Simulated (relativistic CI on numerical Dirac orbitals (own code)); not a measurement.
## Energy levels of Cm3+

Computed by Dirac-Coulomb-Breit CI, separate exchange-only KLI orbitals for each configuration, QED by a radiative potential, valence Slater integrals scaled by 0.7 (own radial code, finite nucleus).

CI space (outside the closed core [Rn]): 5f⁷.

The lowest level is 5f⁷ ⁸S°7/2, with 74 % of that term; Hund's rules for 5f⁷ give ⁸S° with J = 7/2, in agreement.

| No. | Configuration | Term | J | E (cm⁻¹) | % | Next component (%) | Lifetime (s) | jj configuration (%) |
| --- | --- | --- | --- | --- | --- | --- | --- | --- |
| 1 | 5f⁷ | ⁸S° | 7/2 | 0.0 | 74 | 21 ⁶P° |  | 5f5/2^4 5f7/2^3 (35) |
| 2 | 5f⁷ | ⁴D° | 7/2 | 14126.5 | 17 | 11 ⁸S° | 4.08e-02 | 5f7/2 (70) |
| 3 | 5f⁷ | ⁶P° | 5/2 | 17821.4 | 41 | 29 ⁶D° | 2.59e-02 | 5f5/2^5 5f7/2^2 (55) |
| 4 | 5f⁷ | ⁶I° | 7/2 | 18619.2 | 38 | 24 ⁴H° | 5.99e-02 | 5f5/2^5 5f7/2^2 (62) |
| 5 | 5f⁷ | ⁶I° | 9/2 | 19658.0 | 43 | 23 ⁴H° | 2.06e-01 | 5f5/2^5 5f7/2^2 (72) |
| 6 | 5f⁷ | ⁶P° | 3/2 | 20039.0 | 57 | 24 ⁶D° | 2.00e+00 | 5f5/2^4 5f7/2^3 (45) |
| 7 | 5f⁷ | ⁶I° | 17/2 | 21198.8 | 60 | 27 ⁴K° |  | 5f5/2^5 5f7/2^2 (51) |
| 8 | 5f⁷ | ⁶I° | 11/2 | 21808.7 | 64 | 17 ⁴H° | 1.66e+00 | 5f5/2^4 5f7/2^3 (43) |
| 9 | 5f⁷ | ⁶I° | 13/2 | 22699.3 | 68 | 10 ⁴H° | 1.97e+01 | 5f5/2^4 5f7/2^3 (40) |
| 10 | 5f⁷ | ⁶I° | 15/2 | 23084.2 | 74 | 15 ⁴K° | 3.62e+00 | 5f5/2^4 5f7/2^3 (51) |
| 11 | 5f⁷ | ⁶D° | 9/2 | 23313.8 | 40 | 21 ⁶I° | 1.08e-01 | 5f5/2^4 5f7/2^3 (66) |
| 12 | 5f⁷ | ⁶D° | 7/2 | 25229.7 | 28 | 22 ⁴D° | 4.69e-02 | 5f5/2^5 5f7/2^2 (46) |
| 13 | 5f⁷ | ⁴G° | 5/2 | 26980.7 | 21 | 19 ⁴F° | 3.16e-02 | 5f5/2^5 5f7/2^2 (50) |
| 14 | 5f⁷ | ⁶I° | 7/2 | 27161.5 | 25 | 13 ⁶P° | 2.35e-02 | 5f5/2^4 5f7/2^3 (44) |
| 15 | 5f⁷ | ⁶D° | 1/2 | 27647.5 | 89 | 5 ⁴P° | 6.61e-02 | 5f5/2^4 5f7/2^3 (51) |
| 16 | 5f⁷ | ⁶D° | 5/2 | 27845.2 | 30 | 30 ⁶P° | 3.77e-02 | 5f5/2^4 5f7/2^3 (39) |
| 17 | 5f⁷ | ⁶D° | 3/2 | 28255.5 | 51 | 24 ⁶P° | 6.43e-02 | 5f5/2^4 5f7/2^3 (51) |
| 18 | 5f⁷ | ⁶G° | 11/2 | 28596.6 | 31 | 26 ⁶F° | 2.31e-01 | 5f5/2^4 5f7/2^3 (46) |
| 19 | 5f⁷ | ⁶G° | 9/2 | 29191.4 | 21 | 16 ⁴G° | 2.20e-01 | 5f5/2^5 5f7/2^2 (52) |
| 20 | 5f⁷ | ⁴N° | 17/2 | 29314.8 | 31 | 27 ²M° | 9.73e-02 | 5f5/2^4 5f7/2^3 (49) |
| 21 | 5f⁷ | ⁶G° | 3/2 | 29757.4 | 33 | 26 ⁴F° | 7.48e-02 | 5f5/2^4 5f7/2^3 (60) |
| 22 | 5f⁷ | ⁴H° | 13/2 | 31152.8 | 21 | 17 ²I° | 1.01e-01 | 5f5/2^5 5f7/2^2 (55) |
| 23 | 5f⁷ | ⁴G° | 11/2 | 31336.0 | 23 | 17 ²H° | 9.88e-02 | 5f5/2^5 5f7/2^2 (55) |
| 24 | 5f⁷ | ⁶G° | 13/2 | 32011.2 | 44 | 22 ⁶H° | 4.42e-01 | 5f5/2^4 5f7/2^3 (45) |
| 25 | 5f⁷ | ⁴G° | 9/2 | 32153.1 | 23 | 17 ⁶I° | 3.82e-02 | 5f5/2^3 5f7/2^4 (40) |
| 26 | 5f⁷ | ⁶G° | 7/2 | 32696.0 | 22 | 18 ²G° |  | 5f5/2^4 5f7/2^3 (55) |
| 27 | 5f⁷ | ⁴D° | 1/2 | 32772.5 | 49 | 44 ⁶F° |  | 5f5/2^4 5f7/2^3 (47) |
| 28 | 5f⁷ | ⁶F° | 7/2 | 33090.8 | 22 | 21 ⁴G° |  | 5f5/2^4 5f7/2^3 (46) |
| 29 | 5f⁷ | ⁴N° | 19/2 | 33616.2 | 49 | 22 ⁴L° |  | 5f5/2^4 5f7/2^3 (91) |
| 30 | 5f⁷ | ⁴N° | 23/2 | 34266.0 | 59 | 28 ²O° |  | 5f5/2^4 5f7/2^3 (88) |
| 31 | 5f⁷ | ⁴L° | 13/2 | 34284.5 | 34 | 28 ⁴H° |  | 5f5/2^4 5f7/2^3 (82) |
| 32 | 5f⁷ | ⁴I° | 15/2 | 34738.4 | 20 | 15 ⁶I° |  | 5f5/2^5 5f7/2^2 (53) |
| 33 | 5f⁷ | ⁶G° | 5/2 | 34842.8 | 26 | 25 ⁴G° |  | 5f5/2^4 5f7/2^3 (64) |
| 34 | 5f⁷ | ⁴K° | 11/2 | 35430.1 | 36 | 18 ²I° |  | 5f5/2^4 5f7/2^3 (80) |
| 35 | 5f⁷ | ⁴L° | 15/2 | 35483.6 | 45 | 16 ⁶H° |  | 5f5/2^4 5f7/2^3 (81) |
| 36 | 5f⁷ | ⁴G° | 9/2 | 35506.7 | 20 | 18 ⁶G° |  | 5f5/2^4 5f7/2^3 (49) |
| 37 | 5f⁷ | ⁴N° | 21/2 | 35760.2 | 70 | 12 ²O° |  | 5f5/2^4 5f7/2^3 (68) |
| 38 | 5f⁷ | ⁴H° | 7/2 | 35977.4 | 37 | 16 ²G° |  | 5f5/2^4 5f7/2^3 (55) |
| 39 | 5f⁷ | ⁶F° | 5/2 | 36124.4 | 26 | 19 ⁴F° |  | 5f5/2^4 5f7/2^3 (47) |
| 40 | 5f⁷ | ⁶F° | 3/2 | 36402.1 | 32 | 32 ⁶G° |  | 5f5/2^4 5f7/2^3 (48) |
| 41 | 5f⁷ | ⁴H° | 11/2 | 36686.8 | 30 | 25 ⁴G° |  | 5f5/2^4 5f7/2^3 (78) |
| 42 | 5f⁷ | ⁴N° | 17/2 | 37071.7 | 35 | 28 ⁴L° |  | 5f5/2^3 5f7/2^4 (62) |
| 43 | 5f⁷ | ⁴H° | 9/2 | 37101.7 | 22 | 18 ⁶G° |  | 5f5/2^4 5f7/2^3 (59) |
| 44 | 5f⁷ | ⁴F° | 5/2 | 37159.1 | 22 | 22 ⁶H° |  | 5f5/2^3 5f7/2^4 (46) |
| 45 | 5f⁷ | ⁴H° | 9/2 | 37587.4 | 31 | 20 ⁶F° |  | 5f5/2^4 5f7/2^3 (49) |

Energies count from the lowest computed level; ° marks odd parity; lifetimes are radiative, by E1, M1, E2, M2 decay to levels of this space only; some are left blank where a channel outside the calculation adds to the decay or the decay crosses a small, uncertain gap. Filled j subshells are mostly left out of the jj labels.

The mean weight of the leading LS term, summed over parents, in these 45 levels is 39 %, and that of the leading jj configuration (from the same eigenvectors) 56 %, so jj coupling describes them better and the LS labels are nominal.

One configuration and one scale for all Slater integrals: terms of lower spin can come out thousands of cm⁻¹ low, and their order can be wrong.

LS names give the leading component of a level, which can be under half, so a name can repeat, a term be missing and a line seem to break the LS rules.

The calculation behind this took 0.27 s of wall time on one thread (processor not recorded).
